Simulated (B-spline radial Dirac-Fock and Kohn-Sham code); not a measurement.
# Atomic SCF run for Rn

ΔSCF core binding energies without Breit or QED terms, calculated with an atomic code on a B-spline grid. Keys: rel is the Hamiltonian (dirac, or spin-free x2c and nr, where L3 and M5 stand for the whole 2p and 3d shells), method is hf or an exchange,correlation pair (spin-unpolarised, also for the hole states), nuc the nuclear model, radius_factor scales its radius, rmax is the box in bohr, h the logarithmic mesh step, order the B-spline order, points the quadrature points per cell, c_factor scales the speed of light, and damp, ndamp, maxit and tol steer the iteration. The run stops when the commutator error falls below 10·tol·max(1, Z/10), or the numerical noise floor, and the energy has settled to about 1e-8 Ha; the virial ratio is −V/T.

Input (task.json):

```json
{"items": [{"Z": 86, "q": 0, "cfg": [[1, 0, 2], [2, 0, 2], [2, 1, 6], [3, 0, 2], [3, 1, 6], [3, 2, 10], [4, 0, 2], [4, 1, 6], [4, 2, 10], [4, 3, 14], [5, 0, 2], [5, 1, 6], [5, 2, 10], [6, 0, 2], [6, 1, 6]], "A": 222, "rrms": 5.6915, "do": "settings", "holes": ["K", "L3", "M5"],
  "settings": [{"rel": "dirac", "method": "hf", "nuc": "fermi", "radius_factor": 1.0, "rmax": 45.0, "h": 0.3, "order": 8, "points": 10, "c_factor": 1.0, "maxit": 67, "damp": 0.5, "ndamp": 3, "tol": 1e-14}]}]}
```

Command: `python xray2_run.py task.json out`

Ground-state iterations:

```
iter   energy (Ha)        error
   1   -23600.75132217  2.60e+00
   2   -23601.60884086  1.76e-01
   3   -23601.86760023  4.38e-02
   4   -23601.87246457  1.90e-02
   5   -23601.87320810  2.47e-03
   6   -23601.87327922  1.11e-03
   7   -23601.87329354  2.34e-04
   8   -23601.87329572  4.70e-05
   9   -23601.87329584  1.17e-05
  10   -23601.87329585  1.56e-06
  11   -23601.87329585  9.34e-08
```

The ground state converged in 11 iterations, with total energy -23601.87330 Ha, virial ratio 1.84456 and highest orbital energy -10.45 eV. ΔSCF binding energies: K (1s) 98979.7 eV, L3 (2p3/2) 14663.6 eV, M5 (3d5/2) 2896.9 eV.

One setting is outside the advised range (tolerance below the noise), but here it does no visible harm: the result matches the run with default settings.
